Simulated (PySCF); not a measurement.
Consider 4-fluorobenzonitrile, `N#Cc1ccc(F)cc1` (C7H4FN). Atom numbers as in the mapped SMILES `[N:1]#[C:2][c:3]1[cH:4][cH:5][c:6]([F:7])[cH:8][cH:9]1`. These are map numbers, not IUPAC locants.

These are calculated values, ωB97X-D3(BJ)/ma-def2-TZVP in PySCF (grid level 2) at geometries from PBE0-D3(BJ)/def2-SVP. The prefix ma- adds one diffuse s and one diffuse p function on all atoms but H. Zero-point and thermal terms (298.15 K, 1 bar) come from unscaled PBE0-D3(BJ)/def2-SVP harmonic frequencies, with soft modes damped to free rotors in the entropy.

Q: What are the vertical and the adiabatic ionisation energy for forming the radical cation?

A: 9.72 eV vertical and 9.54 eV adiabatic, the latter with zero-point energy.

Q: Where does the unpaired spin of the relaxed radical cation sit?

A: C3 (aromatic carbon) 0.39, N1 (nitrile nitrogen) 0.31, C6 (aromatic carbon) 0.27, C2 (nitrile carbon) -0.14 (intrinsic atomic orbital populations).

Q: What oxidation potential follows in acetonitrile (IEF-PCM), given that Fc+/Fc comes at 4.54 V absolute with this functional and basis?

A: In the gas phase ΔG of oxidation is 9.513 eV, and solvation is -29.3 kJ/mol for the parent and -247.6 kJ/mol for the product, so the absolute potential is 7.25 V, or 2.71 V against Fc+/Fc. Fc+/Fc in acetonitrile, 4.54 V, is ωB97X-D3(BJ)/ma-def2-TZVP on PBE0-D3(BJ)/def2-SVP structures with GFN2-xTB thermal terms. Benchmark calculations put it near 5.0 V in acetonitrile and DMSO, so it is about 0.5 V low, and the value against it can read up to that much too high. The solvent is electrostatics only, on gas-phase structures; the absolute scale refers to an electron at rest in vacuum.

Q: How far is −ε(HOMO) from the vertical value by ΔSCF?

A: −ε(HOMO) = 9.90 eV, which is 0.18 eV above the ΔSCF value.

Timing: the PySCF run behind this (13 atoms in its input) took 26 min of wall time on one thread of AMD EPYC 7R43, with a peak memory of 1.7 GiB. The host was shared with other jobs.
